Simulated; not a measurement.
The same atomization along the group C, Si, Ge.

Isolated molecules relaxed with PBE0-D4/def2-TZVP; ΔE leaves out vibrations. CCSD(T)/CBS adds triple-zeta CCSD(T) − MP2 to the extrapolated MP2 energy (def2 sets, frozen cores). Small cases extrapolate CCSD(T) itself. No spin–orbit coupling; open shells (•) take unrestricted orbitals. Spin–orbit coupling would lower the free atoms: a little for C, F, O, Si; clearly for Ge. Bonds to Ge are less sure, by a few kJ/mol each and by 10 to 20 or more in all where they break to atoms, as the def2 sets lack core-valence functions. Scalar relativity is left out up to krypton. Each species was taken in one conformer, which may not be the lowest.

```tsv
reaction	HF/CBS(def2) (eV)	CCSD(T)/CBS(def2) (eV)
`OC(O)F` → C• + F• + 3 H• + 2 O•	18.55	27.87
`O[SiH](O)F` → Si• + F• + 3 H• + 2 O•	21.01	29.39
`[OH][GeH]([OH])[F]` → Ge• + F• + 3 H• + 2 O•	17.37	25.95
```

Largest T1 diagnostic: 0.012, for `[OH][GeH]([OH])[F]`.

Extrapolated directly: `O[SiH](O)F` → Si• + F• + 3 H• + 2 O•.

For atomizations the MP2-based limit and the directly extrapolated one differ by several kJ/mol either way, and by 10 to 25 for some Ge, Se and Sn compounds, so smaller differences from it don't rank the levels.

Wall times of runs on species here (7 atoms): PBE0-D4/def2-TZVP relaxation (3 runs), 15 to 22 s each; PBE0-D4/def2-TZVP vibrational analysis (3 runs), 54 to 80 s each. They ran on 2 threads of Arm Neoverse V1 (where recorded). Some hosts were shared with other jobs. The program was a development build.
